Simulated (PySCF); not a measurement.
C5H6O, SMILES C=C[C@H]1C=CO1. Atoms are numbered in the order given.

```xyz
12

C      1.9825     0.2640     0.7525
C      1.3754    -0.0548    -0.3898
C     -0.0691     0.2058    -0.6798
C     -1.0466    -0.9603    -0.6220
C     -1.6156    -0.3119     0.4018
O     -0.7903     0.7913     0.4492
H      1.4301     0.7539     1.5591
H      3.0425     0.0442     0.9097
H      1.9291    -0.5410    -1.2029
H     -0.1942     0.8594    -1.5608
H     -1.1930    -1.8862    -1.1720
H     -2.4517    -0.4171     1.0979
```

Coordinates come from a ωB97X-D3(BJ)/def2-SVP optimisation. The structure was generated by enumeration; whether it is a known compound was not checked. Other conformers were not sampled.

Level of theory: r2SCAN/def2-TZVP run with PySCF.

Gas-phase values at a fixed geometry.

Computed frontier levels, gap, dipole moment and polarisability:
- highest occupied level = -5.62 eV
- lowest empty level = -0.78 eV
- orbital gap = 4.84 eV
- dipole moment = 1.17 D
- quadrupole, principal values (traceless, Buckingham form, about the centre of nuclear charge) = -4.82, 0.27, 4.54 D·Å
- mean static polarisability = 60.2 bohr³ (8.91 Å³)
- polarisability, principal values = 46.0, 62.2, 72.3 bohr³
